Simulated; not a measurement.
Values are calculated unless marked as measured or tabulated.
Polarisability of the francium ion Fr3+, [Hg] 6p4, at imaginary frequency. Level of theory: scalar-relativistic Kohn-Sham, PBE, spin-polarised, spherical densities, finite nucleus; open shells are filled with parallel spins first (spin-orbit coupling, left out, can overturn this in heavy ions); Fermi nuclear charge, rms radius 5.6951 fm (a radial shooting solver on a logarithmic mesh with Libxc functionals). Response by self-consistent Sternheimer equations with the Hartree and adiabatic LDA kernel, the relativistic mass of each level held fixed and spin-orbit coupling left out.

w (hartree)  alpha1(iw) (bohr^3)
0.00266                    10.91
0.0143                     10.91
0.0360                     10.89
0.0697                     10.83
0.118                      10.69
0.186                      10.37
0.280                      9.764
0.413                      8.728
0.605                      7.208
0.892                      5.367
1.35                       3.577
2.12                       2.136
3.59                       1.098
6.94                      0.4247
17.5                      0.1012

Static values: alpha1 = 10.91 bohr^3 (1.617 angstrom^3; uncoupled 18.03). C6 = 82.52, triple-dipole C9 = 635.0 atomic units. One-pole (London) frequency 4 C6 / (3 alpha1^2) = 0.924 hartree, against 1.319 for minus the highest occupied eigenvalue.

Run time: the run behind this took 3.6 s of wall time on one thread (processor not recorded).
